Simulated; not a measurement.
Results of a calculation; reference values are marked as such.
All-electron atom: Ra2+ in [Hg] 6p5 7s1 (not the ground configuration).

Level of theory: Dirac Kohn-Sham, PBEsol, spin-unpolarised, spherical densities, finite nucleus; open shells are shared between the two j in proportion to 2j + 1; Fermi nuclear charge, rms radius 5.7211 fm (a radial shooting solver on a logarithmic mesh with Libxc functionals).

Energy parts (eV):
total: -681132.87
kinetic: 814916.11
electron-nucleus: -1739898.42
Hartree: 255675.05
exchange-correlation: -11825.61

Orbitals (lengths in bohr, moments of r in powers of bohr):
| orbital | occ. | eigenvalue (eV) | <r^2> | small-component weight |
|---|---|---|---|---|
| 1s1/2 | 2 | -103883.4 | 0.0002966 | 1.15e-01 |
| 2s1/2 | 2 | -19087.95 | 0.004401 | 2.68e-02 |
| 2p1/2 | 2 | -18395.09 | 0.003057 | 2.70e-02 |
| 2p3/2 | 4 | -15321.73 | 0.004228 | 2.32e-02 |
| 3s1/2 | 2 | -4746.656 | 0.02846 | 9.14e-03 |
| 3p1/2 | 2 | -4428.725 | 0.02566 | 9.10e-03 |
| 3p3/2 | 4 | -3729.230 | 0.03186 | 7.99e-03 |
| 3d3/2 | 4 | -3211.642 | 0.02405 | 7.88e-03 |
| 3d5/2 | 6 | -3066.513 | 0.02571 | 7.60e-03 |
| 4s1/2 | 2 | -1176.639 | 0.1336 | 3.25e-03 |
| 4p1/2 | 2 | -1034.863 | 0.1340 | 3.16e-03 |
| 4p3/2 | 4 | -856.6878 | 0.1629 | 2.73e-03 |
| 4d3/2 | 4 | -626.9300 | 0.1648 | 2.52e-03 |
| 4d5/2 | 6 | -593.8216 | 0.1742 | 2.42e-03 |
| 4f5/2 | 6 | -292.9724 | 0.1749 | 2.07e-03 |
| 4f7/2 | 8 | -284.7395 | 0.1799 | 2.03e-03 |
| 5s1/2 | 2 | -258.0278 | 0.5999 | 9.85e-04 |
| 5p1/2 | 2 | -205.1598 | 0.6624 | 8.95e-04 |
| 5p3/2 | 4 | -165.9516 | 0.8099 | 7.54e-04 |
| 5d3/2 | 4 | -88.9836 | 1.088 | 5.69e-04 |
| 5d5/2 | 6 | -83.4043 | 1.158 | 5.38e-04 |
| 6s1/2 | 2 | -50.8117 | 3.054 | 2.25e-04 |
| 6p1/2 | 1.66667 | -36.4030 | 3.888 | 1.77e-04 |
| 6p3/2 | 3.33333 | -30.2617 | 4.865 | 1.42e-04 |
| 7s1/2 | 1 | -14.2136 | 16.05 | 4.79e-05 |

The highest occupied level is 7s1/2 at -14.214 eV. Summed over all electrons, <r^2> = 67.82 bohr^2, which gives a Langevin (diamagnetic) susceptibility term of -53.7 x 10^-6 cm^3/mol. The density falls to 0.001 e/bohr^3 at r = 4.60 bohr. The electron density at the nucleus is 4.428e+06 e/bohr^3.

Run time: the run behind this took 0.23 s (wall time) on one thread (processor not recorded).
